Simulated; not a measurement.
Reaction (isomerisation): `C=[N][SnH2][CH3]` → `C[N]1[CH2][SnH2]1`

Computed with an electronic-structure code on PBE0-D4/def2-TZVP structures; ΔE is electronic, products minus reactants. CCSD(T)/CBS is the MP2 limit (def2-TZVPP, def2-QZVPP) plus CCSD(T) − MP2 in def2-TZVPP, frozen cores. def2 core potentials past Kr. For Sn outer-core shells are correlated without core-valence functions, which leaves a few kJ/mol of doubt a bond. One conformer a species, not always the lowest.

```json
{"species": "`C=[N][SnH2][CH3]`", "MP2/def2-TZVPP energy (Eh)": "-348.49973"}
{"species": "`C[N]1[CH2][SnH2]1`", "MP2/def2-TZVPP energy (Eh)": "-348.46702"}
```

Work out ΔE.

ΔE = (-348.46702) − (-348.49973) = 0.03271 Eh = +85.9 kJ/mol. CCSD(T)/CBS gives +83.5 kJ/mol.

Largest T1 diagnostic among the species: 0.015.

In def2-TZVPP, CCSD(T) changes the Hartree–Fock value by −4.4 kJ/mol (the triples alone add −0.8 kJ/mol) and MP2 changes it by −3.0 kJ/mol. The D4 term adds −4.5 kJ/mol with B3LYP and −2.3 kJ/mol with PBE0; it sums over pairs of atoms, weighted by their polarisabilities, and B3LYP, whose exchange is more repulsive, gets the larger term.

B3LYP here is the variant with VWN-RPA as its local correlation; programs differ in this.

Wall-clock times of runs on species here (11 atoms): PBE0-D4/def2-TZVPP single point (2 runs), 2.4 to 2.7 s each; CCSD(T)/def2-TZVPP single point (2 runs), 1.7 to 2.7 min each. They ran on 4 threads of Arm Neoverse V2 or virtual AMD Turin. The hosts were shared with other jobs. The program was a development build.
